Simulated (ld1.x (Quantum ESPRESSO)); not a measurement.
**Tl PAW: all-electron and pseudo phase curves**

Tl, PAW, made with ld1.x (Quantum ESPRESSO) 7.5 (PBEsol, fully relativistic). Core [Xe] 4f14 5d10, reference 6s2 6p1. Waves: 6s (bound): rcut 2.20, rcutus 2.45 bohr; 6s channel at 2.5 Ry: rcut 2.20, rcutus 2.45 bohr; 6p (bound): rcut 1.85, rcutus 2.55 bohr; 6p channel at 2.15 Ry: rcut 1.85, rcutus 2.55 bohr. Local part: all-electron potential smoothed inside 2.45 bohr (lloc = -1). Core correction: Bessel-smoothed model core, default radius (core density twice the valence density). Augmentation charge: PSQ, inside the norm-conserving radii.

Open shells are filled in proportion to 2j + 1 (rel_dist='average').

The phase is arctan(r·u′/u) with u = r·R(r), unwrapped; energies in Ry, scanned from -3 to 5 Ry. A pole is an energy at which the radial function vanishes at the test radius. The pseudo phase is shifted by a multiple of π to meet the all-electron one at the reference energy, and phase errors are pseudo minus all-electron; the curves can meet again beyond the range given. Levels narrower than the energy grid can be missing from the lists of poles.

```csv
channel,radius (bohr),reference energy (Ry),"poles, all-electron","poles, pseudo",unbroken range about the reference energy with phases within 0.05 rad,phase error 1 Ry above the reference energy (rad)
s,2.75,-0.70,0.51,0.51,below 4.0,-0.000
p1/2,2.75,-0.23,1.64,1.64,below 4.5,-0.000
p3/2,2.75,-0.15,2.25,2.25,below 4.6,-0.000
```

The ghost test of this file was not conclusive.

Phases in the s channel:

```csv
E (Ry),all-electron,pseudo
-3.00,1.302,1.302
-2.76,1.281,1.281
-2.52,1.255,1.254
-2.28,1.220,1.220
-2.04,1.172,1.172
-1.80,1.101,1.100
-1.56,0.984,0.983
-1.32,0.762,0.762
-1.08,0.281,0.281
-0.84,-0.508,-0.508
-0.60,-1.038,-1.038
-0.36,-1.282,-1.282
-0.12,-1.411,-1.411
0.12,-1.490,-1.490
0.36,-1.544,-1.544
0.60,-1.586,-1.586
0.84,-1.621,-1.621
1.08,-1.651,-1.651
1.32,-1.679,-1.679
1.56,-1.707,-1.707
1.80,-1.736,-1.736
2.04,-1.768,-1.769
2.28,-1.806,-1.806
2.52,-1.851,-1.851
2.76,-1.909,-1.909
3.00,-1.988,-1.989
3.24,-2.107,-2.109
3.48,-2.299,-2.305
3.72,-2.632,-2.653
3.96,-3.158,-3.205
4.20,-3.691,-3.749
4.44,-4.034,-4.087
4.68,-4.230,-4.281
4.92,-4.349,-4.405
```

The run behind this needed 2.9 s (wall time) on one thread (processor not recorded).
